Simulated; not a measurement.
Reaction (cleavage of the Al–B bond): `[BH2][AlH][OH]` + `FBS` → `[OH][AlH][S]BF` + BH₃

Program: an electronic-structure code. Geometries: PBE0-D4/def2-TZVP. ΔE: electronic, gas phase. CBS: MP2 limit from def2 TZ/QZ plus the TZ coupled-cluster correction, frozen cores. This one scheme is used for every species. Functionals use def2-TZVPP. Each species was taken in one conformer, which may not be the lowest. Close contacts that the SMILES don't draw, and that count in the energies: F···Al 2.04 Å in `[OH][AlH][S]BF`.

**Question.** Is it downhill or uphill in electronic energy at CCSD(T)/CBS, and by how much? (Estimate.)

**Answer.** The program gave: Downhill: ΔE = -157.4 kJ/mol.

**Question.** What do these levels give: PBE-D4, BLYP-D4, B2PLYP, PBE-QIDH, revPBE, BHLYP, CAM-B3LYP, CCSD(T)/def2-SVP, MP2/def2-TZVPP, SCS-MP2/def2-TZVPP, CCSD/def2-TZVPP, MP2/def2-QZVPP? (Best estimate.)

**Answer.** Computed: PBE-D4 -141.1, BLYP-D4 -141.4, B2PLYP -150.5, PBE-QIDH -156.3, revPBE -130.9, BHLYP -146.1, CAM-B3LYP -144.2, CCSD(T)/def2-SVP -151.8, MP2/def2-TZVPP -167.5, SCS-MP2/def2-TZVPP -159.7, CCSD/def2-TZVPP -149.3, MP2/def2-QZVPP -170.1 kJ/mol.

**Question.** What do rigid-rotor, harmonic-oscillator terms from PBE0-D4/def2-TZVP frequencies (298.15 K, 1 bar) make of the CCSD(T)/CBS value? (Estimate.)

**Answer.** Computed: ΔZPE = +0.6 kJ/mol, ΔH = -155.5 kJ/mol, ΔS = -38 J/(mol·K), ΔG = -144.2 kJ/mol.

Largest T1 diagnostic among the species: 0.014.

From BLYP to BHLYP (50 % exact exchange), in def2-TZVPP and without D4, ΔE moves by −14.0 kJ/mol. Leaving LDA and LC-ωPBE aside and taking each functional with its dispersion term where it has one, the values, not all of them listed here, spread over 17.7 kJ/mol, from r2SCAN0-D4 to revPBE-D4. LDA lies −9.9 kJ/mol from PBE without D4.

Wall times of runs on species here (4 to 8 atoms): CCSD(T)/def2-SVP single point (4 runs), 0.3 to 4.8 s each; BLYP-D4/def2-TZVPP single point (4 runs), 0.55 to 3.5 s each; PBE0-D4/def2-TZVPP single point (4 runs), 0.45 to 4.5 s each; PBE0-D4/def2-TZVP relaxation (4 runs), 2 to 62 s each; MP2/def2-QZVPP single point (2 runs), 9 to 28 s each; CCSD(T)/def2-QZVPP single point (2 runs), 4.6 s to 3.1 min each. They ran on 2 threads of Arm Neoverse V1 (where recorded). Some hosts were shared with other jobs. The program was a development build.
